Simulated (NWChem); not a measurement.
```csv
,SMILES,formula,geometry optimised at
A,[InH2][C](F)(F)F,CH2F3In,PBE0/def2-SVP
B,[NH2][Al]([Cl])[Br],AlNH2BrCl,B3LYP/6-31G* (spherical d)
C,C[Se]S,CH4SSe,PBE0/def2-SVP
D,[Cd]([I])[SH],CdHSI,PBE0/def2-SVP
```

Problem. Rank by dipole moment, lowest first, as NWChem gives it at SCAN/def2-SVP; def2 core potentials past Kr. Flexible species stand in one conformer each, which need not be the lowest.

Solution. D (1.09 D), C (1.82 D), A (2.18 D), B (2.62 D)
